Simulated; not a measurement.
Spin states of [WF4(OH)]+ ([OH][W+]([F])([F])([F])[F]). Each multiplicity (1, 3) was relaxed separately from this start (or a copy with other small noise):

```xyz
7

W     -0.1541    -0.3138    -0.0310
F      1.4063    -1.2000    -0.3367
F     -0.7593    -0.1404     1.7144
F     -1.2293     0.1452    -1.3843
F     -0.9753    -1.9225    -0.0179
O      0.6532     1.2843     0.0113
H      1.0585     2.1472     0.0441
```

Charge 1. Energies are electronic, without zero-point terms. Only these multiplicities were tried. The multiplicity alone is fixed; the spatial state is the one that the search reached.

Question: Which multiplicity is lowest with PBE0/def2-TZVP with def2 ECPs (unrestricted), and by how much?

Answer: Singlet < triplet. The singlet lies lowest; the triplet follows 74.4 kcal/mol above it.

```csv
state,ΔE (kcal/mol),<S²>,point group,bonding,Hessian
singlet,0.0,0.00,C3v,"same bonds, trigonal bipyramidal, trans F/O",minimum
triplet,74.4,2.01,C1,"same bonds, five-coordinate with largest angles of 176° and 135°, trans F/O",minimum
```

- singlet: distances W1–F2 1.790 Å, W1–F3 1.790 Å, W1–F4 1.790 Å, W1–F5 1.814 Å, W1–O6 1.793 Å; angles at W1 88, 88, 88, 92, 92, 92, 120, 120, 120, 180°.
- triplet: distances W1–F2 1.801 Å, W1–F3 1.819 Å, W1–F4 1.793 Å, W1–F5 1.809 Å, W1–O6 2.250 Å; angles at W1 73, 82, 84, 94, 96, 108, 109, 111, 135, 176°.

Spin–orbit coupling is left out, which matters for heavy atoms.
